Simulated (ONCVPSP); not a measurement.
Ac (Z = 89): ONCV pseudisation with PBE, scalar-relativistic reference atom.

actinium, optimised norm-conserving Vanderbilt (ONCV), made with ONCVPSP 4.0.1 (PBE, scalar-relativistic). Core [Xe] 4f14 5d10, reference 6s2 6p6 6d1 7s1 7p1. Waves: 6s+7s: rc 2.85 bohr, ncon 3, nbas 8, qcut 4 1/bohr, 2 projectors; 6p+7p: rc 3.35 bohr, ncon 5, nbas 9, qcut 4.1 1/bohr, 2 projectors; 6d: rc 4.00 bohr, ncon 3, nbas 8, qcut 4 1/bohr, 3 projectors, debl 3.6 Ha; f scattering state at 0.19 Ha: rc 4.05 bohr, ncon 4, nbas 7, qcut 2.7 1/bohr, 1 projector. Local part: polynomial inside 2.75 bohr (lpopt 5, dvloc0 0 Ha). Core correction: Teter function, fcfact 5.25, rcfact 1.75.

In the f channel the program set the typed energies aside and used -0.043 Ha.

All-electron outer shells of the reference configuration (PBE, scalar-relativistic, ld1.x):

| shell | level (eV) | outermost node (bohr) | outermost maximum (bohr) |
| --- | --- | --- | --- |
| 5d | -81.45 | 0.45 | 0.86 |
| 6s | -41.90 | 0.84 | 1.45 |
| 6p | -21.40 | 0.95 | 1.75 |
| 7s | -4.69 | 1.90 | 3.71 |
| 6d | -3.19 | 1.17 | 2.58 |
| 7p | -1.77 | 2.38 | 5.14 |

Problem. Estimate the cutoffs (Ha) at which the residual kinetic energy of the hardest occupied pseudo-wave falls to 1 and 0.1 mHa per electron.

Solution. 4.8 Ha and 6.5 Ha. The cutoffs count occupied waves only; projector 3 of the d channel, the hardest unoccupied one, needs 18 Ha at the loose tolerance.

Problem. What does a ghost test show?

Solution. No bound ghost flagged; GHOST(+) flagged for d at 170.8 eV.

Problem. Tests: 6s2 6p6 6d1 7s2 7p0; 6s2 6p6 6d1 7s1 7p0; 6s2 6p6 6d1 7s0 7p0; 6s2 6p6 6d0 7s0 7p0. Which has the largest error in its energy relative to the reference configuration, and how large is it?

Solution. 6s2 6p6 6d0 7s0 7p0, with -198 meV (all-electron minus pseudo) on +31.75 eV.

The ONCVPSP run behind this took 6.5 s (wall time) on one thread (processor not recorded).
